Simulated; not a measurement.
Values are calculated unless marked as measured or tabulated.
All-electron atom: the einsteinium ion Es3+ in [Rn] 5f9 6d1 (not the ground configuration).

Level of theory: Dirac Kohn-Sham, LDA (Slater exchange, Perdew-Wang correlation), spin-unpolarised, spherical densities, point nucleus; open shells are shared between the two j in proportion to 2j + 1 (a radial shooting solver on a logarithmic mesh with Libxc functionals).

Energy parts (hartree):
| part | energy |
|---|---|
| total | -33988.2988 |
| kinetic | 43728.3582 |
| electron-nucleus | -89599.3122 |
| Hartree | 12415.1501 |
| exchange-correlation | -532.4949 |

Orbitals (lengths in bohr, moments of r in powers of bohr; <r^-3> diverges for s and p1/2; r(max) is where P^2 peaks):
orbital,occ.,eigenvalue (hartree),r(max),<r^-3>,<r^2>
1s1/2,2,-5104.753,0.007039,-,0.0002106
2s1/2,2,-982.0102,0.04318,-,0.003066
2p1/2,2,-948.8398,0.03012,-,0.002077
2p3/2,4,-744.8159,0.04003,46250,0.003235
3s1/2,2,-254.4927,0.1225,-,0.01993
3p1/2,2,-239.4802,0.1129,-,0.01777
3p3/2,4,-191.5659,0.1324,11850,0.02381
3d3/2,4,-168.6158,0.1011,2126,0.01769
3d5/2,6,-159.3490,0.1062,1561,0.01927
4s1/2,2,-68.44837,0.2717,-,0.09105
4p1/2,2,-61.56097,0.2670,-,0.09001
4p3/2,4,-48.60212,0.3041,3255,0.1160
4d3/2,4,-37.90482,0.2907,557.5,0.1132
4d5/2,6,-35.59539,0.3010,397.2,0.1211
4f5/2,6,-21.48739,0.2513,102.5,0.1101
4f7/2,8,-20.84981,0.2557,94.96,0.1138
5s1/2,2,-16.69540,0.5533,-,0.3727
5p1/2,2,-13.87432,0.5652,-,0.3981
5p3/2,4,-10.51839,0.6392,838.6,0.5134
5d3/2,4,-6.43140,0.6774,123.1,0.6207
5d5/2,6,-5.93173,0.7006,86.10,0.6675
6s1/2,2,-3.34232,1.152,-,1.747
6p1/2,2,-2.47815,1.242,-,2.132
6p3/2,4,-1.90604,1.442,135.4,2.922
5f5/2,3.85714,-1.45527,0.8289,12.47,1.319
5f7/2,5.14286,-1.38136,0.8453,11.24,1.393
6d3/2,0.4,-0.95977,1.863,11.48,5.461
6d5/2,0.6,-0.91417,1.948,7.816,5.933

The highest occupied level is 6d5/2 at -24.876 eV. Summed over all electrons, <r^2> = 51.48 bohr^2, which gives a Langevin (diamagnetic) susceptibility term of -40.8 x 10^-6 cm^3/mol.

Timing: the run behind this took 0.31 s on one thread (processor not recorded).
